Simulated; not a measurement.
H$_{4}$NO$_{3}$V, SMILES `[NH2][V](=[O])([OH])[OH]`. Charge 0, multiplicity 1.

```xyz
9

N    -1.1185   -0.8623   -0.0344
V     0.4060    0.0548   -0.4250
O     0.8054   -0.3487   -1.8717
O     1.7155   -0.3889    0.6936
O     0.1034    1.8061   -0.3461
H    -1.4893   -0.9824    0.8975
H    -1.5893   -1.4574   -0.6993
H     1.7493    0.0043    1.5701
H    -0.5826    2.1746    0.2155
```

Problem. List the harmonic frequencies (cm⁻¹, unscaled) at PBE0-D4/def2-TZVP. (An estimate is asked.)

Solution. The program gave: 168, 195, 220, 243, 257, 293, 314, 413, 470, 596, 609, 628, 732, 774, 780, 1150, 1530, 3572, 3682, 3883, 3899.

Problem. Is this a minimum?

Solution. Yes, all 21 modes are real.

Problem. Give the ideal-gas thermochemistry at 298.15 K and 1 bar (rigid rotor, harmonic oscillator; point group C1, symmetry number 1).

Solution. Zero-point energy 146.0 kJ/mol; H(298) − E = 168.6 kJ/mol; entropy 347.8 J/(mol·K), of which translation 168.2, rotation 110.2, vibration 69.4; G(298) − E = 64.9 kJ/mol.

Problem. Rotational constants (cm⁻¹)?

Solution. 0.1265, 0.1232, 0.1114.

Wall times of runs on this molecule (9 atoms): PBE0-D4/def2-TZVP relaxation, 52 s; PBE0-D4/def2-TZVP vibrational analysis, 2.9 min. They ran on 4 threads of Intel Xeon Platinum 8259CL. The hosts were shared, so the times are rough. The program was a development build.
